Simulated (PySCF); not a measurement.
Ga(OMe)(PH2)2 (CH7GaOP2), SMILES C[O][Ga]([PH2])[PH2]. Atoms are numbered in the order given.

```xyz
12

Ga     0.0785    -0.0190     0.1080
O     -0.7301    -1.4794    -0.5585
C     -1.7019    -1.5185    -1.5690
H     -1.9023    -0.5301    -2.0299
H     -1.3831    -2.1991    -2.3801
H     -2.6623    -1.8999    -1.1742
P      1.7660    -0.5467     1.6300
H      0.9383    -1.4898     2.3136
H      1.4347     0.5367     2.5026
P     -0.4757     2.0479    -0.8584
H     -0.2869     2.7488     0.3730
H     -1.8756     1.8475    -0.6431
```
Charge 0, spin multiplicity 1.

Coordinates come from a B3LYP-D3(BJ)/def2-SVP optimisation. Other conformers were not sampled.

These are PySCF with PBE/def2-TZVP values and carry that method's errors.

ESP charges are fitted to the potential on shells at 1.4 to 2.0 van der Waals radii. Atomic charges (e):

```csv
atom,meta-Löwdin,Mulliken,IAO,ESP fit,Löwdin
Ga1,0.50,0.35,0.55,0.48,-0.19
O2,-0.52,-0.31,-0.55,-0.34,0.02
C3,-0.13,-0.20,-0.20,-0.14,-0.40
H4,0.09,0.10,0.11,0.09,0.10
H5,0.11,0.12,0.14,0.09,0.11
H6,0.11,0.12,0.14,0.07,0.11
P7,-0.15,-0.25,-0.11,-0.22,0.06
H8,0.04,0.10,0.02,0.06,0.04
H9,0.03,0.08,0.01,0.05,0.04
P10,-0.17,-0.27,-0.14,-0.23,0.04
H11,0.04,0.09,0.01,0.05,0.04
H12,0.04,0.09,0.01,0.05,0.04
```
